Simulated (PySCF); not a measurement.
# NMR parameters of CrCp(SnMe3)(CO)3

CrCp(SnMe3)(CO)3, C11H14CrO3Sn, point group C1.

Bonds: Cr1-C2, Cr1-C3, Cr1-C4, Cr1-C5, Cr1-C6, Cr1-Sn12, Cr1-C25, Cr1-C27, Cr1-C29, C2-C3, C2-C6, C3-C4, C4-C5, C5-C6, Sn12-C13, Sn12-C14, Sn12-C15, C25-O26, C27-O28, C29-O30. C2 carries H7; C3 carries H8; C4 carries H9; C5 carries H10; C6 carries H11; C13 carries H16, H17, H18; C14 carries H19, H20, H21; C15 carries H22, H23, H24.

GIAO calculations in PySCF on the PBE0-D3(BJ)/def2-SVP structure: isolated species, scalar relativity only through the core potential, equivalent atoms averaged; basis pcSseg-1 (pcSseg-2 on Cr, def2-TZVP on Sn).

(1) Give the isotropic shieldings (ppm) with PBE0.

(2) And the chemical shifts, against references computed in the same way?

Answers

(1) 
| atoms | environment | PBE0 |
| --- | --- | --- |
| Cr1 | Cr bonded to 8 C, Sn | -1026 |
| O28 | oxygen bonded to C | -113.7 |
| O26/O30 | oxygen bonded to C | -107.0 |
| C27 | carbon bonded to Cr, O | -69.8 |
| C25/C29 | carbon bonded to Cr, O | -64.6 |
| C2/C3/C4/C5/C6 | carbon bonded to 2 C, Cr, H | 95.7 |
| C13/C14/C15 | carbon bonded to Sn, 3 H | 187.6 |
| H7/H8/H9/H10/H11 | hydrogen on a carbon bonded to 2 C, Cr | 26.89 |
| H16/H17/H18/H19/H20/H21/H22/H23/H24 | hydrogen on a carbon bonded to Sn | 30.90 |
| HOMO–LUMO gap (eV) | – | 5.89 |

(2) 
```json
{"atoms": "Cr1", "nucleus, reference": "⁵³Cr, CrO4 2-", "PBE0": "-1867"}
{"atoms": "O28", "nucleus, reference": "¹⁷O, H2O", "PBE0": "448.3"}
{"atoms": "O26/O30", "nucleus, reference": "¹⁷O, H2O", "PBE0": "441.5"}
{"atoms": "C27", "nucleus, reference": "¹³C, TMS", "PBE0": "254.2"}
{"atoms": "C25/C29", "nucleus, reference": "¹³C, TMS", "PBE0": "249.0"}
{"atoms": "C2/C3/C4/C5/C6", "nucleus, reference": "¹³C, TMS", "PBE0": "88.7"}
{"atoms": "C13/C14/C15", "nucleus, reference": "¹³C, TMS", "PBE0": "-3.2"}
{"atoms": "H7/H8/H9/H10/H11", "nucleus, reference": "¹H, TMS", "PBE0": "4.37"}
{"atoms": "H16/H17/H18/H19/H20/H21/H22/H23/H24", "nucleus, reference": "¹H, TMS", "PBE0": "0.36"}
```

Sn is described by an effective core potential, so it has no shielding of its own here; spin–orbit effects on the atoms bonded to it, which can be large, are absent, and the values of these neighbours are rough. Unscaled 17O shifts of doubly bonded oxygen tend to come out too high, by tens of ppm or more. Experimental scales use liquid or dissolved standards, which lie at an offset from isolated H2O (liquid H2O: subtract about 36 ppm).

Cost: the PySCF run behind this (30 atoms in its input) took 5 min of wall time on 2 threads of Intel Xeon Platinum 8259CL, with a peak memory of 4.4 GiB. The host was shared with other jobs, which can slow a run.
